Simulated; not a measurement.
Md, 101 electrons, occupied as [Rn] 5f13 7s2. Calculated with a radial shooting solver on a logarithmic mesh with Libxc functionals: Dirac Kohn-Sham, PBE, spin-unpolarised, spherical densities, finite nucleus; open shells fill j = l - 1/2 first; Fermi nuclear charge, rms radius 5.89 fm (estimated from 0.836 A^(1/3) + 0.57 fm).

Spin-orbit splittings of the eigenvalues, e(l+1/2) - e(l-1/2), with zeta = 2 splitting/(2l+1) and mean radii in bohr:

| shell | occ. | splitting (eV) | zeta (eV) | <r> j=l-1/2 | <r> j=l+1/2 |
|---|---|---|---|---|---|
| 2p | 6 | 6158 | 4106 | 0.03877 | 0.05031 |
| 3p | 6 | 1453 | 968.8 | 0.1188 | 0.1394 |
| 3d | 10 | ? | ? | 0.1196 | 0.1255 |
| 4p | 6 | 396.2 | 264.2 | 0.2712 | 0.3103 |
| 4d | 10 | 69.94 | 27.98 | 0.3037 | 0.3148 |
| 4f | 14 | 19.54 | 5.584 | 0.2970 | 0.3023 |
| 5p | 6 | 103.4 | 68.95 | 0.5726 | 0.6547 |
| 5d | 10 | 15.24 | 6.094 | 0.7142 | 0.7422 |
| 5f | 13 | 2.136 | 0.6104 | 1.070 | 1.120 |
| 6p | 6 | 15.49 | 10.33 | 1.376 | 1.676 |

Estimate the 3d splitting.

Answer. 277.0 eV (zeta = 110.8 eV).

Time and hardware: the calculation behind this took 0.26 s on one thread (processor not recorded).
